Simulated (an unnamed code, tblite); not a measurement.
Removing and adding an electron: C12H8F6IP (relaxed from a model of dibenziodolium hexafluorophosphate, whose bonding it doesn't keep). Total charge 0; singlet. Geometry: PBE-D4/def2-SVP. The unnamed code, gas phase; energy differences of separate SCF runs; the oxidised species was run as a doublet alone; the reduced species was run as a doublet alone.

```xyz
28

F     0.669    3.309    1.956
P    -0.421    2.137    2.091
F     0.463    1.510    3.285
F     1.359    0.995    0.829
F    -1.530    2.886    2.935
F    -1.132    0.692    1.943
F    -0.916    2.478    0.600
C    -2.099    1.264   -2.692
C    -2.592    0.360   -1.740
C    -1.699   -0.379   -0.956
C    -0.301   -0.235   -1.098
C     0.171    0.668   -2.076
C    -0.716    1.415   -2.866
I     2.252    0.885   -2.447
C     1.383   -0.375    0.771
C     2.174   -1.051    1.695
C     2.191   -2.454    1.653
C     1.413   -3.136    0.704
C     0.618   -2.421   -0.203
C     0.587   -1.011   -0.195
H    -2.789    1.858   -3.309
H    -3.676    0.236   -1.600
H    -2.076   -1.067   -0.185
H    -0.324    2.111   -3.622
H     2.748   -0.474    2.433
H     2.811   -3.011    2.371
H     1.424   -4.236    0.672
H     0.007   -2.953   -0.948
```

In the def2 sets I takes a core potential; there is no spin–orbit coupling. The xTB rows come from tblite. LC-ωPBE has ω = 0.4 bohr⁻¹. Single mean-field runs in def2-TZVP are fitted with def2-universal-jkfit. HOMO above LUMO, or a gap near zero within one spin, warns that the state may not be the lowest or that an electron is smeared out. In the singlet geometry the species has come apart into loosely held pieces. In the doublet geometry the species has come apart into loosely held pieces.

```csv
level,−HOMO (eV),vertical IE (eV),−LUMO (eV),vertical EA (eV),HOMO–LUMO gap (eV),IE − EA (eV),remarks
GFN1-xTB,11.17,13.82,8.75,6.17,2.42,7.66,–
GFN2-xTB,10.83,13.27,7.35,5.04,3.47,8.23,–
PBE-D4/def2-TZVP,5.87,8.10,2.30,0.32,3.58,7.78,"HOMO above zero (-1 doublet), gap within one spin near zero (-1 doublet)"
PBE0-D4/def2-TZVP,6.86,8.40,1.28,0.02,5.58,8.37,HOMO above zero (-1 doublet)
LC-ωPBE/def2-TZVP,9.30,8.82,-0.76,-0.25,10.07,9.07,–
```

Relaxing the reduced species (PBE-D4/def2-SVP) changes its energy by -0.97 eV at PBE-D4/def2-TZVP, so the adiabatic electron affinity to this nearest minimum is 1.28 eV. At PBE0-D4/def2-TZVP it is 1.11 eV. The highest occupied level of the relaxed charge -1 doublet lies above zero (up to 0.03 eV). By energy differences its removal costs 1.28 eV (each at its own geometry, to the charge 0 singlet, at PBE-D4/def2-TZVP); self-interaction error and the lack of diffuse functions both raise the level.     A HOMO above zero means that the electron is unbound at that level or that self-interaction error raises the level; the energy of removing that electron tells which. Raw xTB energy differences between charge states are shifted by several eV; the methods need an empirical correction for them. Sets without diffuse functions give affinities that are too small. A negative affinity means that the extra electron isn't bound; its size then hangs on the basis.

Wall time of the runs with 28 atoms in the input: PBE-D4/def2-TZVP single point in the unnamed code (4 runs), 6 to 15 s each on one NVIDIA H100 GPU, with 2 threads; LC-wPBE/def2-TZVP single point in the unnamed code (3 runs), 8.5 to 17 s each on one NVIDIA H100 GPU, with 2 threads; PBE0-D4/def2-TZVP single point in the unnamed code (3 runs), 7.5 to 16 s each on one NVIDIA H100 GPU, with 2 threads. They ran on 2 threads of AMD EPYC 7R13, plus one NVIDIA H100 GPU. Each time covers all that its run computed. The hosts and some GPUs were shared with other jobs. The unnamed code was a development build.
